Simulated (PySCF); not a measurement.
## Po (polonium, neutral) across methods

[Xe] 4f14 5d10 6s2 6p4, high-spin 3P determinant. All numbers are calculated (PySCF 2.14, scalar relativity by spin-free X2C-1e, in ANO-RCC-VTZP (8s7p5d3f2g, 93 functions)).

```
 method   E (hartree)  mean ε 6s β (eV)  mean ε 6p α (eV)  mean ε 6p β (eV)  Σ⟨r²⟩ (bohr²)   ⟨S²⟩
   PBE0     -22196.75           -17.346            -7.244            -5.971          75.93  2.004
    PBE     -22197.09           -16.105            -6.159            -5.019          76.33  2.002
    LDA     -22183.79           -16.520            -6.281            -5.205          76.22  2.001
r2SCAN0     -22196.68           -17.490            -7.520            -6.125          75.80  2.006
  TPSSh     -22196.10           -16.558            -6.645            -5.444          76.03  2.003
 r2SCAN     -22196.97           -16.264            -6.539            -5.227          75.99  2.005
    UHF  -22190.62506           -19.958            -9.816            -7.990          76.46  2.010
```

**Question.** Estimate the same row for M06-2X.

**Answer.** E (hartree) = -22199.28; mean ε 6s β (eV) = -18.379; mean ε 6p α (eV) = -8.461; mean ε 6p β (eV) = -6.892; Σ⟨r²⟩ (bohr²) = 75.02; ⟨S²⟩ = 2.010.

Spin-orbit coupling is strong in this species (close to jj coupling), so the high-spin LS determinant is a model state, not a physical level.
